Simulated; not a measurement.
**Nudged elastic band run: BClH5OP**

input.yaml

```yaml
crystal:
  periodic: [false, false, false]
  atoms:
    - { symbol: B, position_ang: [0.162459, -0.622662, -0.126822] }
    - { symbol: H, position_ang: [-0.029511, -1.03571, 0.989469] }
    - { symbol: Cl, position_ang: [1.80615, -0.679871, -0.794208] }
    - { symbol: O, position_ang: [-0.820997, -0.118865, -0.92474] }
    - { symbol: H, position_ang: [-1.67954, -0.141226, -0.455487] }
    - { symbol: P, position_ang: [0.589831, 2.919758, 1.30361] }
    - { symbol: H, position_ang: [1.759918, 2.138215, 1.023431] }
    - { symbol: H, position_ang: [-0.000681, 2.606337, 0.032676] }
    - { symbol: H, position_ang: [-0.06833, 1.817826, 1.954471] }
basis:
  gaussian: { orbitals: "6-31G*" }
hamiltonian:
  xc: revpbe
  dispersion: d4
neb:
  order_check: false
  images: 5
  f_tol: 0.05
  max_iterations: 60
  optimiser: lbfgs
  climbing: true
  final_atoms:
    - { symbol: B, position_ang: [0.16403558, 0.66342133, -0.43583894] }
    - { symbol: H, position_ang: [0.08732892, -0.89938477, 2.92537802] }
    - { symbol: Cl, position_ang: [1.31241171, -0.71793655, -0.3638328] }
    - { symbol: O, position_ang: [-1.02675043, 0.53360626, -1.08633111] }
    - { symbol: H, position_ang: [-1.13797543, -0.36098059, -1.47101939] }
    - { symbol: P, position_ang: [0.53678115, 2.28678402, 0.55188637] }
    - { symbol: H, position_ang: [1.89985986, 2.41640533, 0.13584835] }
    - { symbol: H, position_ang: [0.00596114, 3.18824635, -0.42732289] }
    - { symbol: H, position_ang: [-0.1223535, -0.22635938, 3.17363239] }
  initial_path:
    images:
      - { positions_ang: [[0.162459, -0.622662, -0.126822], [-0.029511, -1.03571, 0.989469], [1.80615, -0.679871, -0.794208], [-0.820997, -0.118865, -0.92474], [-1.67954, -0.141226, -0.455487], [0.589831, 2.919758, 1.30361], [1.759918, 2.138215, 1.023431], [-0.000681, 2.606337, 0.032676], [-0.06833, 1.817826, 1.954471]] }
      - { positions_ang: [[0.11457328, -0.41557746, -0.08685878], [-0.02116812, -0.69381269, 1.17060185], [1.75184009, -0.44240688, -0.83357191], [-0.9444324, -0.08565886, -0.85996746], [-1.68264121, -0.38616912, -0.48172789], [0.54082616, 2.62862019, 1.10504662], [1.67097031, 2.09450255, 1.2365553], [0.27667807, 2.69098606, -0.10784833], [0.01265283, 1.49331821, 1.86017059]] }
      - { positions_ang: [[0.06668755, -0.20849292, -0.04689556], [-0.01282524, -0.35191538, 1.35173471], [1.69753018, -0.20494277, -0.87293582], [-1.0678678, -0.05245272, -0.79519492], [-1.68574243, -0.63111225, -0.50796878], [0.49182131, 2.33748238, 0.90648324], [1.58202262, 2.05079009, 1.4496796], [0.55403713, 2.77563513, -0.24837266], [0.09363565, 1.16881043, 1.76587018]] }
      - { positions_ang: [[0.01880183, -0.00140838, -0.00693234], [-0.00448236, -0.01001807, 1.53286756], [1.64322028, 0.03252135, -0.91229973], [-1.1913032, -0.01924658, -0.73042238], [-1.68884364, -0.87605537, -0.53420966], [0.44281647, 2.04634458, 0.70791987], [1.49307493, 2.00707764, 1.6628039], [0.8313962, 2.86028419, -0.38889698], [0.17461848, 0.84430264, 1.67156977]] }
      - { positions_ang: [[0.06721308, 0.22020152, -0.14990121], [0.0261214, -0.30647363, 1.99703771], [1.53295075, -0.21763128, -0.72947742], [-1.13645228, 0.1650377, -0.84905862], [-1.5052209, -0.70436378, -0.84647957], [0.47413803, 2.12649106, 0.6559087], [1.62866991, 2.1435202, 1.15381872], [0.55625118, 2.96960491, -0.40170562], [0.07562782, 0.4874153, 2.17225731]] }
      - { positions_ang: [[0.11562433, 0.44181142, -0.29287007], [0.05672516, -0.6029292, 2.46120787], [1.42268123, -0.46778392, -0.54665511], [-1.08160135, 0.34932198, -0.96769487], [-1.32159816, -0.53267218, -1.15874948], [0.50545959, 2.20663754, 0.60389754], [1.76426489, 2.27996277, 0.64483353], [0.28110616, 3.07892563, -0.41451425], [-0.02336284, 0.13052796, 2.67294485]] }
      - { positions_ang: [[0.16403558, 0.66342133, -0.43583894], [0.08732892, -0.89938477, 2.92537802], [1.31241171, -0.71793655, -0.3638328], [-1.02675043, 0.53360626, -1.08633111], [-1.13797543, -0.36098059, -1.47101939], [0.53678115, 2.28678402, 0.55188637], [1.89985986, 2.41640533, 0.13584835], [0.00596114, 3.18824635, -0.42732289], [-0.1223535, -0.22635938, 3.17363239]] }
```

Launched with:

```bash
$ dft run input.yaml --threads 1 --pin off --max-ram 2048MiB --backend cpu --events-out ev --progress --plain --runs-dir out
```

Output, in part (warnings, iteration lines):

```
NEB end point (image 0): max|allowed force component| = 2.970e-2 eV/Å (the criterion of neb.relax_end_points is 1.000e-2)
NEB end point (image 6): max|allowed force component| = 1.855e-2 eV/Å (the criterion of neb.relax_end_points is 1.000e-2)
NEB iter   1: max|band force component| = 7.299e0 eV/Å  barrier→ = 4.9992 eV  barrier← = 5.0356 eV  Δτ_max = 0.1226 Å  (203 SCF iters)
NEB iter   2: max|band force component| = 3.701e0 eV/Å  barrier→ = 4.2958 eV  barrier← = 4.3322 eV  Δτ_max = 0.0725 Å  (159 SCF iters)
NEB iter   3: max|band force component| = 2.707e0 eV/Å  barrier→ = 3.6897 eV  barrier← = 3.7261 eV  Δτ_max = 0.1538 Å  (144 SCF iters)
NEB iter   4: max|band force component| = 1.800e0 eV/Å  barrier→ = 2.7348 eV  barrier← = 2.7712 eV  Δτ_max = 0.1314 Å  (156 SCF iters)
NEB iter   5: max|band force component| = 3.620e0 eV/Å  barrier→ = 2.0464 eV  barrier← = 2.0829 eV  Δτ_max = 0.0683 Å  (155 SCF iters)
NEB iter   6: max|band force component| = 1.856e0 eV/Å  barrier→ = 1.9930 eV  barrier← = 2.0294 eV  Δτ_max = 0.0166 Å  (146 SCF iters)
NEB iter   7: max|band force component| = 1.121e0 eV/Å  barrier→ = 1.9609 eV  barrier← = 1.9973 eV  Δτ_max = 0.0492 Å  (151 SCF iters)
NEB iter   8: max|band force component| = 1.277e0 eV/Å  barrier→ = 1.8574 eV  barrier← = 1.8938 eV  Δτ_max = 0.0207 Å  (145 SCF iters)
NEB iter   9: max|band force component| = 6.299e-1 eV/Å  barrier→ = 1.8195 eV  barrier← = 1.8559 eV  Δτ_max = 0.0168 Å  (147 SCF iters)
NEB iter  10: max|band force component| = 8.716e-1 eV/Å  barrier→ = 1.7643 eV  barrier← = 1.8007 eV  Δτ_max = 0.0137 Å  (148 SCF iters)
NEB iter  11: max|band force component| = 5.353e-1 eV/Å  barrier→ = 1.7321 eV  barrier← = 1.7685 eV  Δτ_max = 0.0213 Å  (149 SCF iters)
NEB iter  12: max|band force component| = 1.227e0 eV/Å  barrier→ = 1.6584 eV  barrier← = 1.6948 eV  Δτ_max = 0.0205 Å  (146 SCF iters)
NEB iter  13: max|band force component| = 5.744e-1 eV/Å  barrier→ = 1.6304 eV  barrier← = 1.6669 eV  Δτ_max = 0.0085 Å  (148 SCF iters)
NEB iter  14: max|band force component| = 6.697e-1 eV/Å  barrier→ = 1.6010 eV  barrier← = 1.6374 eV  Δτ_max = 0.0109 Å  (143 SCF iters)
NEB iter  15: max|band force component| = 1.116e0 eV/Å  barrier→ = 1.5759 eV  barrier← = 1.6124 eV  CI = image 3  Δτ_max = 0.0195 Å  (143 SCF iters)
NEB iter  16: max|band force component| = 1.481e0 eV/Å  barrier→ = 1.6427 eV  barrier← = 1.6792 eV  CI = image 3  Δτ_max = 0.0230 Å  (143 SCF iters)
NEB iter  17: max|band force component| = 1.665e0 eV/Å  barrier→ = 1.7210 eV  barrier← = 1.7574 eV  CI = image 3  Δτ_max = 0.0251 Å  (140 SCF iters)
NEB iter  18: max|band force component| = 1.743e0 eV/Å  barrier→ = 1.7972 eV  barrier← = 1.8336 eV  CI = image 3  Δτ_max = 0.0259 Å  (128 SCF iters)
NEB iter  19: max|band force component| = 1.747e0 eV/Å  barrier→ = 1.8649 eV  barrier← = 1.9013 eV  CI = image 3  Δτ_max = 0.0257 Å  (127 SCF iters)
NEB iter  20: max|band force component| = 1.704e0 eV/Å  barrier→ = 1.9206 eV  barrier← = 1.9570 eV  CI = image 3  Δτ_max = 0.2000 Å  (126 SCF iters)
NEB iter  21: max|band force component| = 7.521e-1 eV/Å  barrier→ = 2.0879 eV  barrier← = 2.1243 eV  CI = image 3  Δτ_max = 0.2000 Å  (151 SCF iters)
NEB iter  22: max|band force component| = 3.205e0 eV/Å  barrier→ = 2.3475 eV  barrier← = 2.3839 eV  CI = image 3  Δτ_max = 0.0590 Å  (148 SCF iters)
NEB iter  23: max|band force component| = 1.436e0 eV/Å  barrier→ = 2.0590 eV  barrier← = 2.0954 eV  CI = image 3  Δτ_max = 0.0296 Å  (147 SCF iters)
NEB iter  24: max|band force component| = 1.043e0 eV/Å  barrier→ = 2.0015 eV  barrier← = 2.0379 eV  CI = image 3  Δτ_max = 0.0805 Å  (141 SCF iters)
NEB iter  25: max|band force component| = 7.606e-1 eV/Å  barrier→ = 1.9831 eV  barrier← = 2.0195 eV  CI = image 3  Δτ_max = 0.1082 Å  (144 SCF iters)
NEB iter  26: max|band force component| = 1.390e0 eV/Å  barrier→ = 2.1177 eV  barrier← = 2.1541 eV  CI = image 3  Δτ_max = 0.0273 Å  (144 SCF iters)
NEB iter  27: max|band force component| = 1.115e0 eV/Å  barrier→ = 2.0783 eV  barrier← = 2.1147 eV  CI = image 3  Δτ_max = 0.0610 Å  (141 SCF iters)
NEB iter  28: max|band force component| = 1.402e0 eV/Å  barrier→ = 2.0135 eV  barrier← = 2.0500 eV  CI = image 3  Δτ_max = 0.0226 Å  (141 SCF iters)
NEB iter  29: max|band force component| = 6.965e-1 eV/Å  barrier→ = 1.9930 eV  barrier← = 2.0294 eV  CI = image 3  Δτ_max = 0.0103 Å  (135 SCF iters)
NEB iter  30: max|band force component| = 6.232e-1 eV/Å  barrier→ = 1.9784 eV  barrier← = 2.0149 eV  CI = image 3  Δτ_max = 0.0831 Å  (120 SCF iters)
NEB iter  31: max|band force component| = 1.121e0 eV/Å  barrier→ = 1.9619 eV  barrier← = 1.9983 eV  CI = image 3  Δτ_max = 0.0174 Å  (146 SCF iters)
NEB iter  32: max|band force component| = 4.191e-1 eV/Å  barrier→ = 1.9271 eV  barrier← = 1.9636 eV  CI = image 3  Δτ_max = 0.0109 Å  (142 SCF iters)
NEB iter  33: max|band force component| = 3.045e-1 eV/Å  barrier→ = 1.9171 eV  barrier← = 1.9535 eV  CI = image 3  Δτ_max = 0.0177 Å  (129 SCF iters)
NEB iter  34: max|band force component| = 2.812e-1 eV/Å  barrier→ = 1.9075 eV  barrier← = 1.9439 eV  CI = image 3  Δτ_max = 0.0194 Å  (137 SCF iters)
NEB iter  35: max|band force component| = 4.431e-1 eV/Å  barrier→ = 1.8993 eV  barrier← = 1.9357 eV  CI = image 3  Δτ_max = 0.0081 Å  (140 SCF iters)
NEB iter  36: max|band force component| = 2.607e-1 eV/Å  barrier→ = 1.8944 eV  barrier← = 1.9308 eV  CI = image 3  Δτ_max = 0.0041 Å  (123 SCF iters)
NEB iter  37: max|band force component| = 2.447e-1 eV/Å  barrier→ = 1.8912 eV  barrier← = 1.9276 eV  CI = image 3  Δτ_max = 0.0550 Å  (115 SCF iters)
NEB iter  38: max|band force component| = 4.676e-1 eV/Å  barrier→ = 1.8755 eV  barrier← = 1.9119 eV  CI = image 3  Δτ_max = 0.0075 Å  (145 SCF iters)
NEB iter  39: max|band force component| = 3.140e-1 eV/Å  barrier→ = 1.8670 eV  barrier← = 1.9034 eV  CI = image 3  Δτ_max = 0.0099 Å  (134 SCF iters)
NEB iter  40: max|band force component| = 1.976e-1 eV/Å  barrier→ = 1.8600 eV  barrier← = 1.8964 eV  CI = image 3  Δτ_max = 0.0186 Å  (119 SCF iters)
NEB iter  41: max|band force component| = 2.598e-1 eV/Å  barrier→ = 1.8553 eV  barrier← = 1.8917 eV  CI = image 3  Δτ_max = 0.0041 Å  (136 SCF iters)
NEB iter  42: max|band force component| = 2.394e-1 eV/Å  barrier→ = 1.8528 eV  barrier← = 1.8892 eV  CI = image 3  Δτ_max = 0.0103 Å  (123 SCF iters)
NEB iter  43: max|band force component| = 3.836e-1 eV/Å  barrier→ = 1.8486 eV  barrier← = 1.8850 eV  CI = image 3  Δτ_max = 0.0061 Å  (123 SCF iters)
NEB iter  44: max|band force component| = 1.815e-1 eV/Å  barrier→ = 1.8476 eV  barrier← = 1.8840 eV  CI = image 3  Δτ_max = 0.0035 Å  (115 SCF iters)
NEB iter  45: max|band force component| = 2.212e-1 eV/Å  barrier→ = 1.8463 eV  barrier← = 1.8828 eV  CI = image 3  Δτ_max = 0.0035 Å  (102 SCF iters)
NEB iter  46: max|band force component| = 1.779e-1 eV/Å  barrier→ = 1.8454 eV  barrier← = 1.8818 eV  CI = image 3  Δτ_max = 0.0067 Å  (112 SCF iters)
NEB iter  47: max|band force component| = 3.779e-1 eV/Å  barrier→ = 1.8430 eV  barrier← = 1.8795 eV  CI = image 3  Δτ_max = 0.0061 Å  (122 SCF iters)
NEB iter  48: max|band force component| = 1.757e-1 eV/Å  barrier→ = 1.8421 eV  barrier← = 1.8785 eV  CI = image 3  Δτ_max = 0.0030 Å  (112 SCF iters)
NEB iter  49: max|band force component| = 2.012e-1 eV/Å  barrier→ = 1.8411 eV  barrier← = 1.8775 eV  CI = image 3  Δτ_max = 0.0032 Å  (100 SCF iters)
NEB iter  50: max|band force component| = 1.653e-1 eV/Å  barrier→ = 1.8402 eV  barrier← = 1.8766 eV  CI = image 3  Δτ_max = 0.0066 Å  (112 SCF iters)
NEB iter  51: max|band force component| = 3.724e-1 eV/Å  barrier→ = 1.8380 eV  barrier← = 1.8744 eV  CI = image 3  Δτ_max = 0.0061 Å  (123 SCF iters)
NEB iter  52: max|band force component| = 1.738e-1 eV/Å  barrier→ = 1.8371 eV  barrier← = 1.8736 eV  CI = image 3  Δτ_max = 0.0026 Å  (114 SCF iters)
NEB iter  53: max|band force component| = 1.853e-1 eV/Å  barrier→ = 1.8363 eV  barrier← = 1.8727 eV  CI = image 3  Δτ_max = 0.0030 Å  (100 SCF iters)
NEB iter  54: max|band force component| = 1.550e-1 eV/Å  barrier→ = 1.8355 eV  barrier← = 1.8719 eV  CI = image 3  Δτ_max = 0.0066 Å  (111 SCF iters)
NEB iter  55: max|band force component| = 3.673e-1 eV/Å  barrier→ = 1.8334 eV  barrier← = 1.8698 eV  CI = image 3  Δτ_max = 0.0060 Å  (126 SCF iters)
NEB iter  56: max|band force component| = 1.716e-1 eV/Å  barrier→ = 1.8326 eV  barrier← = 1.8690 eV  CI = image 3  Δτ_max = 0.0024 Å  (114 SCF iters)
NEB iter  57: max|band force component| = 1.717e-1 eV/Å  barrier→ = 1.8319 eV  barrier← = 1.8683 eV  CI = image 3  Δτ_max = 0.0027 Å  (101 SCF iters)
NEB iter  58: max|band force component| = 1.460e-1 eV/Å  barrier→ = 1.8311 eV  barrier← = 1.8676 eV  CI = image 3  Δτ_max = 0.0067 Å  (111 SCF iters)
NEB iter  59: max|band force component| = 3.623e-1 eV/Å  barrier→ = 1.8291 eV  barrier← = 1.8655 eV  CI = image 3  Δτ_max = 0.0059 Å  (126 SCF iters)
NEB iter  60: max|band force component| = 1.690e-1 eV/Å  barrier→ = 1.8284 eV  barrier← = 1.8649 eV  CI = image 3  Δτ_max = 0.0021 Å  (114 SCF iters)
Error: NEB band did not converge after 60 iterations: max|band force component| = 1.69e-1 eV/Å (threshold 5.0e-2); raise `neb.max_iterations` in a new run, which can start from the last band evaluated (`neb.initial_path`, with `crystal.atoms` and `neb.final_atoms` set to its first and last images), …
```

It did not converge within its limit. The band didn't meet its force threshold, so its energies are provisional: the largest band force was still 0.17 eV/Å, and over the last iterations the top stayed at 1.83 eV. The orbitals stay closed-shell, which can raise the energy where a bond breaks towards radicals; this wasn't checked here.

Final band (atoms are numbered from 1 in the order of the input):

| image | path coordinate (Å) | energy (kcal/mol) | B1–H2 (Å) | P6–H9 (Å) | B1–P6 (Å) |
| --- | --- | --- | --- | --- | --- |
| 0 | 0.00 | 0.0 | 1.21 | 1.44 | 3.84 |
| 1 | 0.94 | 0.8 | 1.20 | 1.44 | 3.52 |
| 2 | 1.88 | 11.3 | 1.21 | 1.46 | 2.92 |
| 3 | 2.84 | 42.2 | 1.32 | 1.82 | 2.24 |
| 4 | 4.13 | 7.0 | 2.40 | 2.57 | 1.97 |
| 5 | 5.44 | 1.0 | 3.00 | 2.93 | 1.95 |
| 6 | 6.74 | -0.8 | 3.71 | 3.69 | 1.94 |

Run time: 13 min on 1 thread of Arm Neoverse V1, on a shared host, peak memory 0.14 GiB.
